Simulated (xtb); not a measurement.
C7H7, charge +1, singlet, geometry from GFN2-xTB (a state made from the parent by changing its charge), atoms displaced at random by about 0.05 Å a coordinate. Base run: xtb 6.7.1 with GFN2-xTB.

The xtb input:
```
$ xtb mol.xyz --gfn 2 --chrg 1 --opt --json

# file mol.xyz
14

C      1.52521888    -0.16835263    -0.25897224
C      1.06484981    -0.08745482     0.93233886
C     -0.47627561     0.37209809     0.96274759
C     -1.13672637    -0.84392876     0.17758765
C     -0.81940272    -0.74271940    -0.98194815
C      0.28871281     0.16083171    -0.91814313
C     -0.36990256     1.37505182    -0.19174125
H      2.45299225    -0.41909091    -0.78099710
H      1.57901207    -0.42525182     1.91383103
H     -0.81150901     0.60190053     1.90607542
H     -1.93163988    -1.47195170     0.66253641
H     -0.92696239    -1.46065652    -1.79146446
H     -1.28408108     1.69015567    -0.64020076
H      0.40656807     2.11321782    -0.02561580
```

Variants of this job, named by their change:

```
change               ΔE vs base (mEh)  optimiser steps
-------------------  ----------------  ---------------
base                            0.000                9
engine = lbfgs                  0.000                -
alpb = toluene                -65.342                9
opt level = loose               0.008                7
opt level = sloppy              0.025                6
opt level = extreme            -0.001               12
opt level = lax                 0.008                7
engine = inertial               0.011                -
alpb = acetone                -76.934                9
opt level = vtight             -0.001               11
```
